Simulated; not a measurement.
System: AsH, charge 0, multiplicity 3. SMILES: [AsH]
Geometry: optimised at B3LYP-D3(BJ)/def2-TZVP.

Parts of the frozen-core correlation energy in cc-pVDZ (hartree). Frozen orbitals: 14; correlated occupied orbitals by spin: 4 and 2; virtual: 14 and 16.

| term | value |
|---|---|
| reference (HF) | -2234.73428 |
| MP2 opposite-spin | -0.05903 |
| MP2 same-spin | -0.01507 |
| CCSD correlation | -0.09438 |
| (T) | [?] |
| CCSDT minus CCSD(T) | -0.00041 |
| CCSDT(Q) minus CCSD(T) | [?] |
| T1 diagnostic | 0.013 |
| largest doubles amplitude | [?] |
| <S^2> of the reference | 2.017 |

Some entries are withheld; supply them.


- (T), value: -0.00166
- CCSDT(Q) minus CCSD(T), value: -0.00047
- largest doubles amplitude, value: 0.078
